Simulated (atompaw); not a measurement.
## LDA (PW92) PAW (atompaw) dataset for americium, scalar-relativistic all-electron reference.

Am (Z = 95), PAW, made with atompaw 4.2.0.5 (LDA (PW92), scalar-relativistic). Core [Xe] 4f14 5d10 6s2, reference 5f7 6p6 6d0 7s1 7p0 (charge +1). Waves: 7s (bound): rc 3.00 bohr; 7s channel at 0.45 Ry: rc 3.00 bohr; 6p (bound): rc 3.00 bohr; 7p (bound, empty): rc 3.00 bohr; 6d (bound, empty): rc 3.00 bohr; 6d channel at 0.15 Ry: rc 3.00 bohr; 5f (bound): rc 1.40 bohr; 5f channel at 1 Ry: rc 3.00 bohr. Local part: vpsmatchnc scheme with l = 4 at 0.5 Ry, radius 2.50 bohr. Core correction: smooth core density matched at 1.95 bohr. Augmentation charge: besselshape compensation charge, radius 2.70 bohr; PAW radius 3.00 bohr; waves and projectors: custom rrkj gramschmidtortho.

All-electron outer shells of the reference configuration (LDA (PW92), scalar-relativistic, ld1.x):

```
shell  level (eV)  outermost node (bohr)  outermost maximum (bohr)
   5d     -117.53                   0.41                      0.75
   6s      -57.48                   0.73                      1.26
   6p      -29.43                   0.83                      1.52
   7s       -9.33                   1.65                      3.23
   5f       -9.04                   0.41                      0.96
   6d       -7.00                   1.01                      2.33
   7p       -5.22                   2.11                      4.41
```

Question: Is a potential produced?

Answer: No. atompaw 4.2.0.5 stopped with "atompaw: The overlap operator has at least one negative eigenvalue!": the overlap operator built from these waves and projectors is not positive definite.

The atompaw run behind this lasted 13 s of wall time on one thread (processor not recorded).
